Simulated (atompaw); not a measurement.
# Logarithmic derivatives: thorium (Th), PAW (atompaw)

Th (Z = 90), PAW, made with atompaw 4.2.0.5 (PBE, scalar-relativistic). Core [Rn], reference 5f0 6d2 7s2 7p0. Waves: 7s (bound): rc 3.00 bohr; 7s channel at 0.15 Ry: rc 3.00 bohr; 7p (bound, empty): rc 3.00 bohr; 7p channel at 1.15 Ry: rc 3.00 bohr; 6d (bound): rc 3.00 bohr; 6d channel at 3.2 Ry: rc 3.00 bohr; 5f (bound, empty): rc 3.00 bohr; 5f channel at 0.2 Ry: rc 3.00 bohr. Local part: ultrasoft scheme with l = 4 at 0 Ry, radius 2.60 bohr. Core correction: smooth core density matched at 1.70 bohr. Augmentation charge: gaussian compensation charge, radius 2.35 bohr; PAW radius 3.00 bohr; waves and projectors: custom polynom gramschmidtortho.

The phase is arctan(r·u′/u) with u = r·R(r), unwrapped; energies in Ry, scanned from -2 to 5 Ry. A pole is an energy at which the radial function vanishes at the test radius. The pseudo phase is shifted by a multiple of π to meet the all-electron one at the reference energy, and phase errors are pseudo minus all-electron; the curves can meet again beyond the range given. Levels narrower than the energy grid can be missing from the lists of poles.

Question: For each channel, where are the poles, and over which energies does the pseudopotential scatter like the atom?

Answer:

```csv
channel,radius (bohr),reference energy (Ry),"poles, all-electron","poles, pseudo",unbroken range about the reference energy with phases within 0.05 rad,phase error 1 Ry above the reference energy (rad)
s,3.02,-0.32,2.64,2.55,below 3.6,-0.000
p,3.02,-0.09,"-1.44, 4.41","-1.45, 4.24",above -1.7,-0.000
d,3.02,-0.23,0.86,0.86,the whole range,-0.000
f,3.02,-0.28,"-0.13, 3.96","-0.13, 4.87",below 1.4,+0.001
```

Note: ghost states, extra bound levels that the all-electron valence spectrum of the same l lacks: s at -50.3 eV, p at -23.5 eV. A true bound ghost makes a file unfit for plane-wave use.

Phases in the p channel:

```csv
E (Ry),all-electron,pseudo
-2.00,0.575,0.464
-1.52,-1.519,-1.528
-1.04,-1.695,-1.696
-0.56,-1.780,-1.780
-0.08,-1.866,-1.866
0.40,-2.003,-2.003
0.88,-2.317,-2.317
1.36,-3.254,-3.255
1.84,-4.138,-4.139
2.32,-4.427,-4.429
2.80,-4.550,-4.553
3.28,-4.620,-4.624
3.76,-4.666,-4.673
4.24,-4.701,-4.712
4.72,-4.731,-4.750
```

Timing: the atompaw run behind this took 10 s (wall time) on one thread (processor not recorded).
